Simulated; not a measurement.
Lr LV, 49 electrons, occupied as [Kr] 4d10 4f3.

Method: scalar-relativistic Kohn-Sham, LB94 model potential, spin-polarised, spherical densities, finite nucleus; open shells are filled with parallel spins first (spin-orbit coupling, left out, can overturn this in heavy ions); Fermi nuclear charge, rms radius 5.95 fm (estimated from 0.836 A^(1/3) + 0.57 fm); computed with a radial shooting solver on a logarithmic mesh with Libxc functionals.

Energy parts (hartree):
part                   energy
kinetic            44598.1472
electron-nucleus  -87045.2645
Hartree             7478.0657
(The LB94 potential has no energy functional, so no total or exchange-correlation energy is given.)

Orbitals (lengths in bohr, moments of r in powers of bohr):
[
 {"orbital": "1s up", "occ.": "1", "eigenvalue (hartree)": "-5767.292", "<r^2>": "0.0001863", "<1/r>": "153.2", "<r>": "0.01141"},
 {"orbital": "1s down", "occ.": "1", "eigenvalue (hartree)": "-5767.292", "<r^2>": "0.0001863", "<1/r>": "153.2", "<r>": "0.01141"},
 {"orbital": "2s up", "occ.": "1", "eigenvalue (hartree)": "-1209.744", "<r^2>": "0.002738", "<1/r>": "36.20", "<r>": "0.04782"},
 {"orbital": "2s down", "occ.": "1", "eigenvalue (hartree)": "-1209.751", "<r^2>": "0.002738", "<1/r>": "36.20", "<r>": "0.04782"},
 {"orbital": "2p up", "occ.": "3", "eigenvalue (hartree)": "-979.0805", "<r^2>": "0.002630", "<1/r>": "28.04", "<r>": "0.04625"},
 {"orbital": "2p down", "occ.": "3", "eigenvalue (hartree)": "-979.0874", "<r^2>": "0.002631", "<1/r>": "28.04", "<r>": "0.04625"},
 {"orbital": "3s up", "occ.": "1", "eigenvalue (hartree)": "-388.8355", "<r^2>": "0.01744", "<1/r>": "13.22", "<r>": "0.1233"},
 {"orbital": "3s down", "occ.": "1", "eigenvalue (hartree)": "-388.8144", "<r^2>": "0.01743", "<1/r>": "13.23", "<r>": "0.1233"},
 {"orbital": "3p up", "occ.": "3", "eigenvalue (hartree)": "-326.0879", "<r^2>": "0.01959", "<1/r>": "11.00", "<r>": "0.1299"},
 {"orbital": "3p down", "occ.": "3", "eigenvalue (hartree)": "-326.0447", "<r^2>": "0.01957", "<1/r>": "11.00", "<r>": "0.1298"},
 {"orbital": "3d up", "occ.": "5", "eigenvalue (hartree)": "-281.5283", "<r^2>": "0.01643", "<1/r>": "10.04", "<r>": "0.1188"},
 {"orbital": "3d down", "occ.": "5", "eigenvalue (hartree)": "-281.5028", "<r^2>": "0.01641", "<1/r>": "10.04", "<r>": "0.1187"},
 {"orbital": "4s up", "occ.": "1", "eigenvalue (hartree)": "-168.8101", "<r^2>": "0.07281", "<1/r>": "6.100", "<r>": "0.2542"},
 {"orbital": "4s down", "occ.": "1", "eigenvalue (hartree)": "-168.5045", "<r^2>": "0.07287", "<1/r>": "6.096", "<r>": "0.2543"},
 {"orbital": "4p up", "occ.": "3", "eigenvalue (hartree)": "-146.9775", "<r^2>": "0.08505", "<1/r>": "5.255", "<r>": "0.2740"},
 {"orbital": "4p down", "occ.": "3", "eigenvalue (hartree)": "-146.6972", "<r^2>": "0.08516", "<1/r>": "5.250", "<r>": "0.2742"},
 {"orbital": "4d up", "occ.": "5", "eigenvalue (hartree)": "-129.5307", "<r^2>": "0.08683", "<1/r>": "4.825", "<r>": "0.2754"},
 {"orbital": "4d down", "occ.": "5", "eigenvalue (hartree)": "-129.2542", "<r^2>": "0.08697", "<1/r>": "4.820", "<r>": "0.2757"},
 {"orbital": "4f up", "occ.": "3", "eigenvalue (hartree)": "-114.2175", "<r^2>": "0.07273", "<1/r>": "4.546", "<r>": "0.2533"},
 {"orbital": "4f down", "occ.": "0", "eigenvalue (hartree)": "-113.9474", "<r^2>": "0.07278", "<1/r>": "4.547", "<r>": "0.2533"}
]

The highest occupied level is 4f up at -3108.0 eV. For comparison, the ionisation energy in NIST's Atomic Spectra Database is 3060 eV (theoretical). In exact Kohn-Sham theory the highest level is minus the ionisation energy, but local and semilocal functionals leave it too shallow, through self-interaction and a potential that decays too fast; potentials with the right tail come closer. Spin moment in Bohr magnetons: 3. The electron density at the nucleus is 1.783e+07 e/bohr^3 (large components only). The density falls to 0.001 e/bohr^3 at r = 0.81 bohr. The spin density at the nucleus is -41.8 e/bohr^3 (1s 0.4, 2s 13.7, 3s -168.4, 4s 112.5). Summed over all electrons, <r^2> = 2.082 bohr^2, which gives a Langevin (diamagnetic) susceptibility term of -1.65 x 10^-6 cm^3/mol.

The run behind this took 0.22 s of wall time on one thread (processor not recorded).
